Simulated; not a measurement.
Someone proposes this structure and relaxes it. TiCl3(OH), multiplicity 1.

```xyz
6

Ti     0.2629    -0.0670    -0.0050
Cl     1.8655     1.0652    -0.6830
Cl     0.9165    -0.9170     1.8352
Cl     0.2907    -1.7869    -1.3192
O     -1.2481     0.6454     0.0647
H     -2.0874     1.0604     0.1073
```
Charge 0, spin multiplicity 1.

### Question
What does the optimisation end at, by PBE0/def2-TZVP, unrestricted?

### Answer
After 6 energy evaluations the energy has fallen by 34.94 kJ/mol and the intended bonds are there, in a shape that is tetrahedral. The end point (C3v): saddle of order 2, 146i, 145i cm⁻¹. The lowest imaginary mode moves mainly H6. The start has a nearly linear Ti–O–H group, where the bending force almost vanishes, which probably held the run here.
Followed downhill from there, the structure relaxes by a further 0.61 kJ/mol and now the bonds are those of the previous point, in a shape that is tetrahedral (now against before: sorted bond angles differing by up to 33°). The end point (Cs): minimum.

Final geometry:
```xyz
6

Ti     0.3075    -0.1952     0.0415
Cl     1.7358     1.2637    -0.7238
Cl     0.9573    -0.9468     1.9830
Cl     0.1524    -1.8304    -1.3922
O     -1.2545     0.5673     0.2073
H     -1.9720     1.0180    -0.2402
```

No other multiplicity that converged ends lower. At the end point <S²> = 0.00. Bonds are judged by distance (1.2 times the sum of covalent radii, 1.32 for bridging hydrogen, 1.5 where pieces are held stiffly; atoms across a flat four-ring of two O, N, S or halogen bridges, and doubly bridged s-block atoms, are not joined).
